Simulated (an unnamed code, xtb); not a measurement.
One start relaxed at several levels (xtb for GFN2-xTB, else the unnamed code in def2-TZVP with def2 ECPs; the unnamed code runs restricted): ZrO(OH)2, start shape: T-shaped.

```xyz
6

Zr     0.0197    -0.2740     0.2515
O      0.7871     1.3528     1.9639
H      0.9602     0.9746     2.8402
O     -0.7478    -1.9009    -1.4608
H     -0.9209    -1.5226    -2.3371
O     -0.0983     1.3703    -1.2578
```
Charge 0, spin multiplicity 1.

The start has about Cs symmetry, which a relaxation tends to keep; saddle points are then followed down their imaginary modes, and whether a run stops on one can hang on numerical noise. Bonds are judged by distance (1.2 times the sum of covalent radii, 1.32 for bridging hydrogen, 1.5 where pieces are held stiffly; atoms across a flat four-ring of two O, N, S or halogen bridges, and doubly bridged s-block atoms, are not joined).

| level | first stationary point | lowering from it (kcal/mol) | final structure | point group | O–Zr bonds (Å) | O–H bonds (Å) | lowest mode (cm⁻¹) | rough cost (core-s, shared machine) |
|---|---|---|---|---|---|---|---|---|
| GFN2-xTB | first-order saddle, 46i cm⁻¹ | 0.4 | same bonds, pyramidal, angles summing to 335° | Cs | 1.754 to 1.901 | 0.970 | 56 | - |
| PBE0-D3(BJ) | minimum | 0.0 | … | Cs | … | … | … | 200 |

Question: Estimate the withheld PBE0-D3(BJ) entries.

Answer: 
- PBE0-D3(BJ), final structure: same bonds, pyramidal, angles summing to 344°
- PBE0-D3(BJ), O–Zr bonds (Å): 1.749 to 1.969
- PBE0-D3(BJ), O–H bonds (Å): 0.956
- PBE0-D3(BJ), lowest mode (cm⁻¹): 102

PBE0-D3(BJ): The run left the plane of its flat start without a push: numerical noise or an electronic solution of lower symmetry broke it.
